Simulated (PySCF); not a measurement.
Precursor series Ti CH3-H. Gas-phase values, no solvent.

Computed with PBE-D3(BJ)/def2-TZVP // PBE-D3(BJ)/def2-SVP (PySCF). 

```json
[
 {"species": "0 of 4 CH3 replaced by H ([Ti(CH3)4])", "HOMO–LUMO gap (eV)": "3.49", "LUMO (eV)": "-2.65", "coordination number": "?", "charge on the central atom (Mulliken) (e)": "1.19"},
 {"species": "1 of 4 CH3 replaced by H ([Ti(CH3)3(H)])", "HOMO–LUMO gap (eV)": "3.45", "LUMO (eV)": "?", "coordination number": "4", "charge on the central atom (Mulliken) (e)": "0.96"},
 {"species": "3 of 4 CH3 replaced by H ([Ti(CH3)(H)3])", "HOMO–LUMO gap (eV)": "3.24", "LUMO (eV)": "-3.72", "coordination number": "?", "charge on the central atom (Mulliken) (e)": "?"},
 {"species": "4 of 4 CH3 replaced by H", "HOMO–LUMO gap (eV)": "3.11", "LUMO (eV)": "-4.32", "coordination number": "4", "charge on the central atom (Mulliken) (e)": "0.55"}
]
```

**Question.** Some entries are withheld; supply them.

**Answer.** 
- 0 of 4 CH3 replaced by H ([Ti(CH3)4]), coordination number: 4
- 1 of 4 CH3 replaced by H ([Ti(CH3)3(H)]), LUMO (eV): -2.89
- 3 of 4 CH3 replaced by H ([Ti(CH3)(H)3]), coordination number: 4
- 3 of 4 CH3 replaced by H ([Ti(CH3)(H)3]), charge on the central atom (Mulliken) (e): 0.65
